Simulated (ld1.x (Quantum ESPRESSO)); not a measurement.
**Building the RRKJ potential for ytterbium (Yb) (BLYP, scalar-relativistic).**

The input file (ld1.x (Quantum ESPRESSO) 7.5):

```
&input
   title='Yb', zed=70., rel=1, dft='BLYP', iswitch=3,
   config='[Xe] 4f13 5d1 5f-2 6s0 6p0',
   nld=4, rlderiv=2.40, eminld=-7.0, emaxld=5.0, deld=0.02
 /
 &inputp
   pseudotype=2, tm=.false., rho0=0.02, lloc=0,
   nlcc=.true.,
   file_pseudopw='Yb.UPF', file_wfcaegen='ae.wfc', file_wfcncgen='nc.wfc', file_beta='beta', file_chi='chi'
 /
4
5P  2  1   6.00   0.00  2.20  2.20  0.0
5D  3  2   1.00   0.00  1.80  1.80  0.0
5F  4  3  -2.00   0.15  1.65  1.65  0.0
5S  1  0   2.00   0.00  1.55  1.55  0.0
 &test
   configts(1)='5s2 5p6 5d1 6s0 6p0'
 /
```

Command:

```bash
ld1.x < Yb.in > Yb.out
```

The program printed (shortened: banner, matrices, multipoles, cross overlaps and the repeated all-electron block are left out):

```
Program LD1 v.7.5
     --------------------------- All-electron run ----------------------------

     Yb
     scalar relativistic calculation

     atomic number is 70.00
     dft =BLYP   lsd =0 sic =0 latt =0  beta=0.20 tr2=1.0E-14
     Exchange-correlation= BLYP
                           (   1   3   1   3   0   0   0)
     mesh =1269 r(mesh) =  99.63413 a.u. xmin = -7.00 dx = 0.01250
     1 Ry =  13.60569312 eV, c = 137.03599908

     n l     nl                  e(Ry)          e(Ha)          e(eV)
     1 0     1S 1( 2.00)     -4503.5564     -2251.7782    -61274.0057
     2 0     2S 1( 2.00)      -764.3544      -382.1772    -10399.5716
     2 1     2P 1( 6.00)      -673.8092      -336.9046     -9167.6412
     3 0     3S 1( 2.00)      -173.5602       -86.7801     -2361.4072
     3 1     3P 1( 6.00)      -146.2740       -73.1370     -1990.1589
     4 0     4S 1( 2.00)       -35.4419       -17.7210      -482.2122
     4 1     4P 1( 6.00)       -26.4779       -13.2390      -360.2507
     3 2     3D 1(10.00)      -113.0632       -56.5316     -1538.3036
     5 0     5S 1( 2.00)        -5.4253        -2.7126       -73.8146
     5 1     5P 1( 6.00)        -3.3394        -1.6697       -45.4343
     4 2     4D 1(10.00)       -14.6846        -7.3423      -199.7948
     4 3     4F 1(13.00)        -1.7671        -0.8835       -24.0424
     5 2     5D 1( 1.00)        -1.1123        -0.5561       -15.1333
     6 0     6S 1( 0.00)        -1.2101        -0.6050       -16.4640
     6 1     6P 1( 0.00)        -0.8419        -0.4210       -11.4551

     final scf error:  7.3E-15 reached in  35 iterations

     Etot =  -28119.533651 Ry,  -14059.766826 Ha, -382585.745622 eV

     Ekin =   30649.687976 Ry,   15324.843988 Ha,  417010.248915 eV
     Encl =  -69115.786465 Ry,  -34557.893233 Ha, -940368.180603 eV
     Eh   =   10932.432340 Ry,    5466.216170 Ha,  148743.319501 eV
     Exc  =    -585.867501 Ry,    -292.933751 Ha,   -7971.133435 eV

     normalization and overlap integrals

     s(1S/1S) =  1.000000  <r> =   0.0197  <r2> =    0.0005  r(max) =   0.0123
     s(2S/2S) =  1.000000  <r> =   0.0833  <r2> =    0.0082  r(max) =   0.0708
     s(2P/2P) =  1.000000  <r> =   0.0741  <r2> =    0.0067  r(max) =   0.0572
     s(3S/3S) =  1.000000  <r> =   0.2167  <r2> =    0.0537  r(max) =   0.1997
     s(3P/3P) =  1.000000  <r> =   0.2162  <r2> =    0.0542  r(max) =   0.1972
     s(4S/4S) =  1.000000  <r> =   0.4875  <r2> =    0.2683  r(max) =   0.4557
     s(4P/4P) =  1.000000  <r> =   0.5176  <r2> =    0.3049  r(max) =   0.4731
     s(3D/3D) =  1.000000  <r> =   0.1961  <r2> =    0.0451  r(max) =   0.1595
     s(5S/5S) =  1.000000  <r> =   1.1910  <r2> =    1.5975  r(max) =   1.0661
     s(5P/5P) =  1.000000  <r> =   1.4106  <r2> =    2.2637  r(max) =   1.2080
     s(4D/4D) =  1.000000  <r> =   0.5585  <r2> =    0.3622  r(max) =   0.4912
     s(4F/4F) =  1.000000  <r> =   0.7385  <r2> =    0.7221  r(max) =   0.4790
     s(5D/5D) =  1.000000  <r> =   2.2967  <r2> =    6.2253  r(max) =   1.7798
     s(6S/6S) =  1.000000  <r> =   3.1534  <r2> =   11.1213  r(max) =   2.8264
     s(6P/6P) =  1.000000  <r> =   3.9200  <r2> =   17.2116  r(max) =   3.4956

     ------------------------ End of All-electron run ------------------------

     --------------------- Generating NC pseudopotential ---------------------

      Generating local pot.: lloc=0, matching radius rcloc =   1.5500

      Computing core charge for nlcc:

       r > 0.95 : true rho core
       r < 0.95 : rho core = a sin(br)/r    a=  25.61  b=   2.76

      Integrated core pseudo-charge :  12.92

      Wfc   5P  rcut= 2.174  Estimated cut-off energy=       38.90 Ry
      This function has    0 nodes for 0 < r <    2.174

      Wfc   5D  rcut= 1.780  Estimated cut-off energy=       72.48 Ry
      This function has    0 nodes for 0 < r <    1.780

      Wfc   5F  rcut= 1.651  Estimated cut-off energy=      102.02 Ry
      This function has    0 nodes for 0 < r <    1.651

     ------------------- End of pseudopotential generation -------------------

     Computing logarithmic derivative in   2.38757
     Computing logarithmic derivative in   2.38757
     Computing the partial wave expansion
       no projector for channel:   0
     R is outside the sphere for l=    1 j= 0.00
     R is outside the sphere for l=    2 j= 0.00
     R is outside the sphere for l=    3 j= 0.00

     ---------------------- Testing the pseudopotential ----------------------

     Yb
     scalar relativistic calculation

     atomic number is 70.00   valence charge is 11.00
     dft =BLYP   lsd =0 sic =0 latt =0  beta=0.20 tr2=1.0E-14
     mesh =1269 r(mesh) =  99.63413 xmin = -7.00 dx = 0.01250

     n l     nl             e AE (Ry)        e PS (Ry)    De AE-PS (Ry)
     1 0     5S   1( 2.00)       -5.42528       -5.42529        0.00001
     2 1     5P   1( 6.00)       -3.33936       -3.33936       -0.00000
     3 2     5D   1( 1.00)       -1.11228       -1.11227       -0.00000
     2 0     6S   1( 0.00)       -1.21008       -1.23977        0.02969  !
     3 1     6P   1( 0.00)       -0.84193       -0.84713        0.00520  !

     eps = 9.6E-15  iter = 31

     Etot =  -28119.533651 Ry,  -14059.766826 Ha, -382585.745622 eV
     Etotps =  -106.859788 Ry,     -53.429894 Ha,   -1453.901488 eV

     Ekin =      23.201157 Ry,      11.600579 Ha,     315.667823 eV
     Encl =    -142.664234 Ry,     -71.332117 Ha,   -1941.045791 eV
     Ehrt =      50.816217 Ry,      25.408108 Ha,     691.389849 eV
     Ecxc =     -39.262487 Ry,     -19.631244 Ha,    -534.193354 eV
     (Ecc =     -25.519190 Ry,     -12.759595 Ha,    -347.206273 eV)
     Epseu=       1.049560 Ry,       0.524780 Ha,      14.279986 eV

     ---------------------- End of pseudopotential test ----------------------
```

Note: ghost state, extra bound levels that the all-electron valence spectrum of the same l lacks: f at -86.4 eV. A true bound ghost makes a file unfit for plane-wave use.

Generation and configuration tests took about 3.6 s on one core of a shared server CPU.

Transferability test of the new file with ld1.x, input:

```
&input
   title='Yb', zed=70., rel=1, dft='BLYP', iswitch=2,
   config='[Xe] 4f13 5d1 5f-2 6s0 6p0'
 /
 &test
   file_pseudo='Yb.UPF', nconf=8,
   configts(1)='5s2 5p6 5d1 6s0 6p0',
   configts(2)='5s2 5p6 5d1 6s2 6p0',
   configts(3)='5s2 5p6 5d1 6s1 6p0',
   configts(4)='5s2 5p6 5d0 6s0 6p0',
   configts(5)='5s2 5p6 5d2 6s1 6p0',
   configts(6)='5s2 5p5 5d1 6s2 6p0',
   configts(7)='5s2 5p6 5d0 6s2 6p1',
   configts(8)='5s2 5p6 5d1 6s1.5 6p0'
 /
```

```bash
ld1.x < Yb.test.in > Yb.test.out
```

Pseudopotential blocks of its output, shortened (energy terms left out):

```
     ---------------------- Testing the pseudopotential ----------------------

     n l     nl             e AE (Ry)        e PS (Ry)    De AE-PS (Ry)
     1 0     5S   1( 2.00)       -5.42528       -5.42529        0.00001
     2 1     5P   1( 6.00)       -3.33936       -3.33936       -0.00000
     3 2     5D   1( 1.00)       -1.11228       -1.11227       -0.00000
     2 0     6S   1( 0.00)       -1.21008       -1.23977        0.02969  !
     3 1     6P   1( 0.00)       -0.84193       -0.84713        0.00520  !

     eps = 4.1E-15  iter = 26

     Etot =  -28119.533652 Ry,  -14059.766826 Ha, -382585.745625 eV
     Etotps =  -106.859788 Ry,     -53.429894 Ha,   -1453.901485 eV

     ---------------------- End of pseudopotential test ----------------------

          ---------------------- Testing the pseudopotential ----------------------

     n l     nl             e AE (Ry)        e PS (Ry)    De AE-PS (Ry)
     1 0     5S   1( 2.00)       -4.34474       -4.30931       -0.03542  !
     2 1     5P   1( 6.00)       -2.26328       -2.23350       -0.02978  !
     3 2     5D   1( 1.00)       -0.12729       -0.11412       -0.01317  !
     2 0     6S   1( 2.00)       -0.32664       -0.33541        0.00877  !
     3 1     6P   1( 0.00)       -0.08891       -0.08624       -0.00267

     eps = 3.7E-15  iter = 33

     Etot =  -28121.034411 Ry,  -14060.517206 Ha, -382606.164499 eV
     Etotps =  -108.394879 Ry,     -54.197440 Ha,   -1474.787460 eV
     dEtot_ae =      -1.500760 Ry
     dEtot_ps =      -1.535091 Ry,   Delta E=       0.034331 Ry

     ---------------------- End of pseudopotential test ----------------------

          ---------------------- Testing the pseudopotential ----------------------

     n l     nl             e AE (Ry)        e PS (Ry)    De AE-PS (Ry)
     1 0     5S   1( 2.00)       -4.83916       -4.81529       -0.02387  !
     2 1     5P   1( 6.00)       -2.75694       -2.73677       -0.02017  !
     3 2     5D   1( 1.00)       -0.58123       -0.57087       -0.01036  !
     2 0     6S   1( 1.00)       -0.74197       -0.75777        0.01579  !
     3 1     6P   1( 0.00)       -0.43841       -0.43695       -0.00146

     eps = 1.5E-15  iter = 41

     Etot =  -28120.505713 Ry,  -14060.252856 Ha, -382598.971190 eV
     Etotps =  -107.854281 Ry,     -53.927141 Ha,   -1467.432252 eV
     dEtot_ae =      -0.972061 Ry
     dEtot_ps =      -0.994493 Ry,   Delta E=       0.022432 Ry

     ---------------------- End of pseudopotential test ----------------------

          ---------------------- Testing the pseudopotential ----------------------

     n l     nl             e AE (Ry)        e PS (Ry)    De AE-PS (Ry)
     1 0     5S   1( 2.00)       -6.29258       -6.31448        0.02190  !
     2 1     5P   1( 6.00)       -4.18556       -4.20393        0.01837  !
     3 2     5D   1( 0.00)       -1.84789       -1.85790        0.01001  !
     2 0     6S   1( 0.00)       -1.81277       -1.86122        0.04846  !
     3 1     6P   1( 0.00)       -1.35793       -1.37232        0.01438  !

     eps = 3.1E-15  iter = 33

     Etot =  -28118.062808 Ry,  -14059.031404 Ha, -382565.733784 eV
     Etotps =  -105.384231 Ry,     -52.692115 Ha,   -1433.825507 eV
     dEtot_ae =       1.470843 Ry
     dEtot_ps =       1.475557 Ry,   Delta E=      -0.004714 Ry

     ---------------------- End of pseudopotential test ----------------------

          ---------------------- Testing the pseudopotential ----------------------

     n l     nl             e AE (Ry)        e PS (Ry)    De AE-PS (Ry)
     1 0     5S   1( 2.00)       -4.26852       -4.24792       -0.02060  !
     2 1     5P   1( 6.00)       -2.19294       -2.17659       -0.01634  !
     3 2     5D   1( 2.00)       -0.09529       -0.09038       -0.00491
     2 0     6S   1( 1.00)       -0.31111       -0.32459        0.01348  !
     3 1     6P   1( 0.00)       -0.08668       -0.08715        0.00048

     eps = 7.5E-15  iter = 33

     Etot =  -28120.826263 Ry,  -14060.413132 Ha, -382603.332501 eV
     Etotps =  -108.166518 Ry,     -54.083259 Ha,   -1471.680454 eV
     dEtot_ae =      -1.292612 Ry
     dEtot_ps =      -1.306730 Ry,   Delta E=       0.014119 Ry

     ---------------------- End of pseudopotential test ----------------------

          ---------------------- Testing the pseudopotential ----------------------

     n l     nl             e AE (Ry)        e PS (Ry)    De AE-PS (Ry)
     1 0     5S   1( 2.00)       -5.20843       -5.20518       -0.00326
     2 1     5P   1( 5.00)       -3.08730       -3.08028       -0.00702  !
     3 2     5D   1( 1.00)       -0.77327       -0.75751       -0.01576  !
     2 0     6S   1( 2.00)       -0.83922       -0.85975        0.02054  !
     3 1     6P   1( 0.00)       -0.49440       -0.49109       -0.00331

     eps = 7.7E-15  iter = 21

     Etot =  -28118.377026 Ry,  -14059.188513 Ha, -382570.008937 eV
     Etotps =  -105.754173 Ry,     -52.877087 Ha,   -1438.858830 eV
     dEtot_ae =       1.156625 Ry
     dEtot_ps =       1.105615 Ry,   Delta E=       0.051011 Ry

     ---------------------- End of pseudopotential test ----------------------

          ---------------------- Testing the pseudopotential ----------------------

     n l     nl             e AE (Ry)        e PS (Ry)    De AE-PS (Ry)
     1 0     5S   1( 2.00)       -4.58172       -4.54304       -0.03868  !
     2 1     5P   1( 6.00)       -2.48988       -2.45671       -0.03317  !
     3 2     5D   1( 0.00)       -0.27848       -0.26094       -0.01754  !
     2 0     6S   1( 2.00)       -0.42608       -0.43675        0.01068  !
     3 1     6P   1( 1.00)       -0.14659       -0.14297       -0.00362

     eps = 8.5E-15  iter = 44

     Etot =  -28120.951895 Ry,  -14060.475948 Ha, -382605.041815 eV
     Etotps =  -108.324955 Ry,     -54.162478 Ha,   -1473.836098 eV
     dEtot_ae =      -1.418244 Ry
     dEtot_ps =      -1.465167 Ry,   Delta E=       0.046923 Ry

     ---------------------- End of pseudopotential test ----------------------

          ---------------------- Testing the pseudopotential ----------------------

     n l     nl             e AE (Ry)        e PS (Ry)    De AE-PS (Ry)
     1 0     5S   1( 2.00)       -4.57834       -4.54702       -0.03131  !
     2 1     5P   1( 6.00)       -2.49684       -2.47041       -0.02643  !
     3 2     5D   1( 1.00)       -0.34273       -0.32992       -0.01281  !
     2 0     6S   1( 1.50)       -0.52621       -0.53763        0.01142  !
     3 1     6P   1( 0.00)       -0.25473       -0.25200       -0.00273

     eps = 8.4E-15  iter = 47

     Etot =  -28120.822061 Ry,  -14060.411030 Ha, -382603.275324 eV
     Etotps =  -108.177480 Ry,     -54.088740 Ha,   -1471.829600 eV
     dEtot_ae =      -1.288409 Ry
     dEtot_ps =      -1.317692 Ry,   Delta E=       0.029283 Ry

     ---------------------- End of pseudopotential test ----------------------
```
